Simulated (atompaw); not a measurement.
# Scattering properties, PAW (atompaw) potential for Zr

Zr, PAW, made with atompaw 4.2.0.5 (PBE, scalar-relativistic). Core [Ar] 3d10, reference 4s2 4p6 4d2 5s2 5p0. Waves: 4s (bound): rc 2.20 bohr; 5s (bound): rc 2.30 bohr; 4p (bound): rc 1.85 bohr; 5p (bound, empty): rc 2.30 bohr; 4d (bound): rc 2.20 bohr; 4d channel at 3.95 Ry: rc 2.20 bohr. Local part: bessel scheme, radius 1.85 bohr. Core correction: smooth core density matched at 1.75 bohr. Augmentation charge: besselshape compensation charge, radius 1.90 bohr; PAW radius 2.30 bohr; waves and projectors: custom polynom vanderbiltortho.

The phase is arctan(r·u′/u) with u = r·R(r), unwrapped; energies in Ry, scanned from -6 to 5 Ry. A pole is an energy at which the radial function vanishes at the test radius. The pseudo phase is shifted by a multiple of π to meet the all-electron one at the reference energy, and phase errors are pseudo minus all-electron; the curves can meet again beyond the range given. Levels narrower than the energy grid can be missing from the lists of poles.

```json
{"channel": "s", "radius (bohr)": "2.31", "reference energy (Ry)": "-0.33", "poles, all-electron": "-3.80", "poles, pseudo": "-3.80, 4.82", "unbroken range about the reference energy with phases within 0.05 rad": "the whole range", "phase error 1 Ry above the reference energy (rad)": "-0.004"}
{"channel": "p", "radius (bohr)": "2.31", "reference energy (Ry)": "-0.11", "poles, all-electron": "-1.99", "poles, pseudo": "-1.99", "unbroken range about the reference energy with phases within 0.05 rad": "the whole range", "phase error 1 Ry above the reference energy (rad)": "+0.000"}
{"channel": "d", "radius (bohr)": "2.31", "reference energy (Ry)": "-0.26", "poles, all-electron": "0.91", "poles, pseudo": "0.92", "unbroken range about the reference energy with phases within 0.05 rad": "the whole range", "phase error 1 Ry above the reference energy (rad)": "+0.000"}
```

Phases in the s channel:

```json
{"E (Ry)": "-6.00", "all-electron": "1.347", "pseudo": "1.346"}
{"E (Ry)": "-5.76", "all-electron": "1.336", "pseudo": "1.335"}
{"E (Ry)": "-5.52", "all-electron": "1.322", "pseudo": "1.322"}
{"E (Ry)": "-5.28", "all-electron": "1.304", "pseudo": "1.304"}
{"E (Ry)": "-5.04", "all-electron": "1.278", "pseudo": "1.278"}
{"E (Ry)": "-4.80", "all-electron": "1.236", "pseudo": "1.236"}
{"E (Ry)": "-4.56", "all-electron": "1.150", "pseudo": "1.149"}
{"E (Ry)": "-4.32", "all-electron": "0.837", "pseudo": "0.836"}
{"E (Ry)": "-4.08", "all-electron": "-1.047", "pseudo": "-1.047"}
{"E (Ry)": "-3.84", "all-electron": "-1.546", "pseudo": "-1.546"}
{"E (Ry)": "-3.60", "all-electron": "-1.656", "pseudo": "-1.657"}
{"E (Ry)": "-3.36", "all-electron": "-1.708", "pseudo": "-1.708"}
{"E (Ry)": "-3.12", "all-electron": "-1.741", "pseudo": "-1.741"}
{"E (Ry)": "-2.88", "all-electron": "-1.766", "pseudo": "-1.767"}
{"E (Ry)": "-2.64", "all-electron": "-1.788", "pseudo": "-1.789"}
{"E (Ry)": "-2.40", "all-electron": "-1.809", "pseudo": "-1.810"}
{"E (Ry)": "-2.16", "all-electron": "-1.830", "pseudo": "-1.831"}
{"E (Ry)": "-1.92", "all-electron": "-1.853", "pseudo": "-1.853"}
{"E (Ry)": "-1.68", "all-electron": "-1.877", "pseudo": "-1.877"}
{"E (Ry)": "-1.44", "all-electron": "-1.905", "pseudo": "-1.905"}
{"E (Ry)": "-1.20", "all-electron": "-1.937", "pseudo": "-1.937"}
{"E (Ry)": "-0.96", "all-electron": "-1.975", "pseudo": "-1.976"}
{"E (Ry)": "-0.72", "all-electron": "-2.023", "pseudo": "-2.023"}
{"E (Ry)": "-0.48", "all-electron": "-2.084", "pseudo": "-2.084"}
{"E (Ry)": "-0.24", "all-electron": "-2.164", "pseudo": "-2.164"}
{"E (Ry)": "0.00", "all-electron": "-2.274", "pseudo": "-2.274"}
{"E (Ry)": "0.24", "all-electron": "-2.431", "pseudo": "-2.432"}
{"E (Ry)": "0.48", "all-electron": "-2.659", "pseudo": "-2.661"}
{"E (Ry)": "0.72", "all-electron": "-2.977", "pseudo": "-2.981"}
{"E (Ry)": "0.96", "all-electron": "-3.355", "pseudo": "-3.363"}
{"E (Ry)": "1.20", "all-electron": "-3.704", "pseudo": "-3.715"}
{"E (Ry)": "1.44", "all-electron": "-3.966", "pseudo": "-3.977"}
{"E (Ry)": "1.68", "all-electron": "-4.147", "pseudo": "-4.157"}
{"E (Ry)": "1.92", "all-electron": "-4.273", "pseudo": "-4.283"}
{"E (Ry)": "2.16", "all-electron": "-4.363", "pseudo": "-4.373"}
{"E (Ry)": "2.40", "all-electron": "-4.430", "pseudo": "-4.440"}
{"E (Ry)": "2.64", "all-electron": "-4.482", "pseudo": "-4.492"}
{"E (Ry)": "2.88", "all-electron": "-4.523", "pseudo": "-4.533"}
{"E (Ry)": "3.12", "all-electron": "-4.556", "pseudo": "-4.567"}
{"E (Ry)": "3.36", "all-electron": "-4.584", "pseudo": "-4.596"}
{"E (Ry)": "3.60", "all-electron": "-4.608", "pseudo": "-4.620"}
{"E (Ry)": "3.84", "all-electron": "-4.629", "pseudo": "-4.642"}
{"E (Ry)": "4.08", "all-electron": "-4.647", "pseudo": "-4.661"}
{"E (Ry)": "4.32", "all-electron": "-4.664", "pseudo": "-4.679"}
{"E (Ry)": "4.56", "all-electron": "-4.678", "pseudo": "-4.695"}
{"E (Ry)": "4.80", "all-electron": "-4.692", "pseudo": "-4.711"}
```

Cost: the atompaw run behind this took 7.8 s on one thread (processor not recorded).
